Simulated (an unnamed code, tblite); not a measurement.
Cost and result up the ladder for [Cu(dth)(H2O)2]2+ (C₄H₁₄CuO₂S₂²⁺) (23 atoms). Charge 2, multiplicity 2. Geometry: PBE-D4/def2-SVP.

```csv
atom,x (Å),y (Å),z (Å)
Cu1,0.209,0.440,1.122
S2,1.554,-0.100,-0.715
C3,2.129,-1.777,-0.299
C4,0.312,-0.370,-2.047
C5,-0.963,-1.030,-1.557
S6,-1.690,-0.213,-0.076
C7,-2.318,1.374,-0.710
H8,2.762,-2.132,-1.137
H9,2.752,-1.673,0.610
H10,1.295,-2.481,-0.117
H11,0.806,-0.972,-2.839
H12,0.142,0.641,-2.472
H13,-0.814,-2.084,-1.243
H14,-1.748,-1.040,-2.345
H15,-1.567,1.922,-1.310
H16,-2.612,1.966,0.177
H17,-3.219,1.158,-1.319
O18,-0.997,1.179,2.599
H19,-1.719,0.694,3.049
H20,-0.801,1.964,3.150
O21,1.889,0.707,2.250
H22,1.936,0.567,3.219
H23,2.661,1.261,2.011
```

The unnamed code on 4 threads of Intel Xeon Platinum 8488C on a shared host; xTB runs through tblite. Times are rough, summed over both states, and most runs start from the orbitals of an earlier one. CAM-B3LYP-D4/def2-TZVP serves as the yardstick here, not as an exact answer. Differences are given only for rows in sets of like size (and for xTB, whose basis is part of the method), since another set adds its own error. The other state is a quartet at its own geometry, which has other bonds, so the gap mixes isomer and spin.

The xTB rows come from tblite. LC-ωPBE has ω = 0.4 bohr⁻¹. Correlated methods freeze 25 core orbitals. The rows differ in basis, and correlated rows in double-zeta sets carry the largest basis error. In the quartet geometry the species has come apart into loosely held pieces.

Correlated methods converge slowly with the basis, most of all in double-zeta sets.

xTB has no spin-polarisation term.

```csv
level,functions,quartet − doublet (eV),difference from CAM-B3LYP-D4/def2-TZVP (eV)
PBE0-D4/def2-TZVP (with forces),389,3.53,0.12
r2SCAN-D4/def2-TZVP,389,3.22,-0.19
PBE-D4/def2-TZVP (with forces),389,3.22,-0.19
GFN2-xTB,65,3.52,0.11
LC-ωPBE/def2-TZVP,389,3.90,0.49
CAM-B3LYP-D4/def2-TZVP,389,3.41,0.00
MP2/def2-SVP,221,3.77,–
GFN1-xTB,79,4.48,1.07
```

Task: Estimate how long each takes.

Result: PBE-D4/def2-TZVP (with forces) 26 s; MP2/def2-SVP 31 s; r2SCAN-D4/def2-TZVP 53 s; LC-ωPBE/def2-TZVP 69 s; PBE0-D4/def2-TZVP (with forces) 1.7 min; CAM-B3LYP-D4/def2-TZVP 1.8 min. On shared hardware such times vary by a factor of up to 3.
